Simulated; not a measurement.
Consider the hydrogen abstraction from the Si–H bond: `C[Se][SiH3]` + `F[C](F)F`• → `C[Se][SiH2]`• + `FC(F)F`.

Calculated with an electronic-structure code (gas phase, PBE0-D4/def2-TZVP geometries, no zero-point term in ΔE). CCSD(T)/CBS is the MP2 limit (def2-TZVPP, def2-QZVPP) plus CCSD(T) − MP2 in def2-TZVPP, frozen cores. This one scheme is used for every species. DFT in def2-TZVPP. Open shells (•) are unrestricted, without spin–orbit coupling. For Se outer-core shells are correlated without core-valence functions, which leaves a few kJ/mol of doubt a bond. Scalar relativity is left out up to krypton.

CCSD(T)/CBS gives -84.7 kJ/mol.

(1) Another level gave -84.8 kJ/mol. Which?
A. HF/def2-TZVPP
B. r2SCANh/def2-TZVPP
C. LDA (SPW92)/def2-TZVPP
D. CCSD(T)/def2-TZVPP

Largest T1 diagnostic among the species: 0.014.

## Answers

(1) D. CCSD(T)/def2-TZVPP -84.8, r2SCANh -77.5, HF/def2-TZVPP -60.2, LDA (SPW92) -97.1 kJ/mol.

From BLYP to BHLYP (50 % exact exchange), in def2-TZVPP and without D4, ΔE moves by +4.6 kJ/mol. Leaving LDA and LC-ωPBE aside and taking each functional with its dispersion term where it has one, the values, not all of them listed here, spread over 12.3 kJ/mol, from B97M-V to ωB97X-V. LDA lies −11.1 kJ/mol from PBE without D4. In def2-TZVPP, CCSD(T) changes the Hartree–Fock value by −24.6 kJ/mol (the triples alone add −2.0 kJ/mol) and MP2 changes it by −26.8 kJ/mol.

CCSD(T)/CBS has its own doubt, a few kJ/mol and more with outer-core shells, so smaller differences from it don't rank the levels.

Wall times of runs on species here (4 to 9 atoms): LC-wPBE/def2-TZVPP single point (2 runs), 0.7 to 4.1 s each on 4 threads; wB97X-V/def2-TZVPP single point (4 runs), 1.8 to 18 s each on 2 to 4 threads; PBE0-D4/def2-TZVP relaxation (4 runs), 3.8 to 36 s each on 2 to 4 threads; CCSD(T)/def2-TZVPP single point (4 runs), 4.3 s to 3.5 min each on 2 to 4 threads. They ran on Arm Neoverse V1 or Arm Neoverse V2 (where recorded). Some hosts were shared with other jobs. The program was a development build.
